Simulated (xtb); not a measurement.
C6H13O, charge -1, singlet, geometry from GFN2-xTB (a state made from the parent by changing its charge); GFN2-xTB with ALPB(water) in xtb 6.7.1.

Starting point, a job that works:

The xtb input:
```
$ xtb mol.xyz --gfn 2 --chrg -1 --uhf 0 --alpb water --json

# file mol.xyz
20

C     -1.66240761     0.91612815    -1.03919234
C     -1.21164689     0.73611665     0.40784467
C     -1.72948935    -0.59352241     0.94845435
C      0.31484495     0.75695069     0.52320875
C      1.07246682    -0.28243714    -0.41446701
C      2.59080351    -0.14892106    -0.00569750
O      0.62749539    -1.51180185    -0.40262996
H     -1.31313753     0.06666708    -1.61726338
H     -1.24454271     1.82816987    -1.46573938
H     -2.75141336     0.96843290    -1.10434558
H     -1.62587852     1.57336493     1.00371888
H     -1.09267979    -1.36077467     0.49048264
H     -2.77827972    -0.75328923     0.69340865
H     -1.62169504    -0.64051895     2.03214957
H      0.57966852     0.53037313     1.56095642
H      0.68642087     1.76348990     0.29181567
H      1.03649173     0.20477947    -1.45866090
H      2.93693058     0.88599766    -0.06547992
H      2.72732463    -0.51426828     1.01159682
H      3.19339871    -0.76389844    -0.67250524
```

It converges to -23.80759 Eh.

Edit:
```diff
-$ xtb mol.xyz --gfn 2 --chrg -1 --uhf 0 --alpb water --json
+$ xtb mol.xyz --gfn 3 --chrg -1 --uhf 0 --alpb water --json
```

Q: What happens when this is run?

A: --gfn 3 names no method. The program accepts it and gives the same energy as the correct input, -23.80759 Eh, so here the slip does no harm.

Edit:
```diff
-$ xtb mol.xyz --gfn 2 --chrg -1 --uhf 0 --alpb water --json
+$ xtb mol.xyz --gfn 2 --chrg -1 --uhf 0 --alpb water --gnf2 --json
```

Q: What happens when this is run?

A: An option is misspelt. The program ignores the option; the run is otherwise unchanged.

Edit:
```diff
 # file mol.xyz
-20
+21
```

Q: Predict the outcome of the edited job.

A: The first line of the XYZ file counts one atom too many. The program stops before any SCF cycle: `-1- Error: Atom number missmatch in xyz file`.

Edit:
```diff
-$ xtb mol.xyz --gfn 2 --chrg -1 --uhf 0 --alpb water --json
+$ xtb mol.xyz --gfn 2 --chrg -1 --uhf 0 --alpb water --iterations 3 --json
```

Q: What does the program do after this edit?

A: --iterations 3 is too few SCF cycles. The run doesn't converge: `-1- scf: Self consistent charge iterator did not converge`.
